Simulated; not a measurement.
Values are calculated unless marked as measured or tabulated.
Polarisability of neutral neptunium, [Rn] 5f4 6d1 7s2, at imaginary frequency. Level of theory: scalar-relativistic Kohn-Sham, PBE, spin-polarised, spherical densities, finite nucleus; open shells are filled with parallel spins first (spin-orbit coupling, left out, can overturn this in heavy ions); Fermi nuclear charge, rms radius 5.7436 fm (a radial shooting solver on a logarithmic mesh with Libxc functionals). Response by self-consistent Sternheimer equations with the Hartree and adiabatic LDA kernel, the relativistic mass of each level held fixed and spin-orbit coupling left out.

w (hartree)  alpha1(iw) (bohr^3)
0.00266                    146.8
0.0143                     144.7
0.0360                     134.8
0.0697                     113.6
0.118                      84.87
0.186                      57.09
0.280                      36.34
0.413                      22.89
0.605                      14.53
0.892                      9.165
1.35                       5.528
2.12                       3.041
3.59                       1.444
6.94                      0.5279
17.5                      0.1167

Static values: alpha1 = 146.9 bohr^3 (21.77 angstrom^3; uncoupled 289.7). Recommended static value: 151 bohr^3 (Schwerdtfeger and Nagle, 2023 table).

The run behind this took 5.4 s (wall time) on one thread (processor not recorded).
